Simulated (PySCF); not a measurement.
Predicted microwave data (PBE0/def2-SVPD in PySCF (dipole) on a GFN2-xTB geometry, gas phase) for one isomer of C4H9NSi:

| Quantity | Value |
| --- | --- |
| Rotational constants | A = 5512, B = 1772, C = 1433 MHz |
| Dipole components | \|μa\| = 0.47 D, \|μb\| = 0.59 D, \|μc\| = 0.08 D |
| Inertial defect | -24.12 u·Å² |
| κ | -0.83 |

Task: Which structure is it? (One computed conformer of each.)
A. `[CH:1]#[C:2][SiH2:3][N:4]([CH3:5])[CH3:6]` with C2–Si3–N4–C5 -42°
B. `[CH2:1]=[N:2][SiH:3]1[CH2:4][CH2:5][CH2:6]1` with C1–N2–Si3–C4 139°, N2–Si3–C4–C5 119°, Si3–C4–C5–C6 -13°, C4–C5–C6–Si3 13°, N2–Si3–C6–C5 -119°

Result: A. It is C#C[SiH2]N(C)C, an asymmetric top, point group C1. The candidates at the same level (rigid rotor, commonest isotopes):

| SMILES | A (MHz) | B (MHz) | C (MHz) | μa (D) | μb (D) | μc (D) | Δ (u·Å²) | point group | rotor |
| --- | --- | --- | --- | --- | --- | --- | --- | --- | --- |
| C#C[SiH2]N(C)C | 5512 | 1772 | 1433 | 0.47 | 0.59 | 0.08 | -24.12 | C1 | asymmetric top |
| C=N[SiH]1CCC1 | 7185 | 1774 | 1644 | 1.15 | 0.00 | 0.74 | -47.77 | Cs | near-prolate asymmetric top |

`C=N[SiH]1CCC1` has A 30 % too high. No structure here is proved a minimum.

Run times: of two timed runs behind this (TDDFT PBE0/def2-SVPD; inputs of 15 atoms), the shorter took 49 s of wall time and the longer 68 s, on one thread of Intel Xeon at 2.5 GHz (where recorded). Some hosts were shared with other jobs.
